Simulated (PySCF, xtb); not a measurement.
B(H)2(Me)(SH2) (CH7BS), SMILES BC.S (of its parts, which are bonded in the computed structure), neutral, multiplicity 1.

GFN2-xTB in xtb at its own geometry gives an orbital gap of 4.39 eV and a dipole moment of 3.64 D.

Coordinates come from a PBE0-D3(BJ)/def2-SVP optimisation.

Question: What does ωB97X/def2-TZVPD in PySCF give? (An estimate is asked for; the answer gives what the named calculation found.)

Answer: gap 11.62 eV (levels -10.57 and 1.04 eV), dipole 3.52 D.
